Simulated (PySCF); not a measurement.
[Lr(PH3)]3+ at several levels of theory

Computed with PySCF 2.14.0 (density fitting, no spin-orbit coupling) at the geometry relaxed with PBE0:

```xyz
5
[Lr(PH3)]3+ (singlet)
Lr    0.0000    0.0000   -0.1789
P     0.0000    0.0000    2.6848
H     1.3486    0.0000    3.1545
H    -0.6743    1.1679    3.1545
H    -0.6743   -1.1679    3.1545
```

```tsv
level	basis	state	HOMO (eV)	gap (eV)	charge on Lr1 (e)	population of f-type functions on Lr1 (core shells left out)	dipole about the centre of mass (D)	largest force component (eV/Å)
PBE0	Lr Stuttgart RSC 1997 with ECP60, P def2-SVP, H def2-SVP	singlet	-25.04	4.75	2.22	14.01	6.83	0.01
r2SCAN	the same	singlet	-24.23	3.50	2.23	14.01	6.83	0.19
PBE0	Lr Stuttgart RSC 1997 with ECP60, P def2-TZVP, H def2-TZVP	singlet	-24.96	4.71	2.24	14.00	7.05	0.26
```

Charges are Mulliken's, which hang on the basis. The relaxation used the grid (50, 194), these runs (75, 302) or, all-electron (x2c bases, spin-free X2C Hamiltonian), (99, 590).

What does BLYP with Lr Stuttgart RSC 1997 with ECP60, P def2-SVP, H def2-SVP give here?

state singlet, HOMO (eV) -24.08, gap (eV) 2.74, charge on Lr1 (e) 2.12, population of f-type functions on Lr1 (core shells left out) 14.02, dipole about the centre of mass (D) 7.64, largest force component (eV/Å) 0.45. Time: 8.5 s on 2 threads of Arm Neoverse V1 (shared host), from an already converged density.

In the first row's basis the gap widens with exact exchange: 2.7 to 3.5 eV for BLYP, r2SCAN (none); 4.7 eV for PBE0 (a fixed share).

No other spin state of this charge was computed.
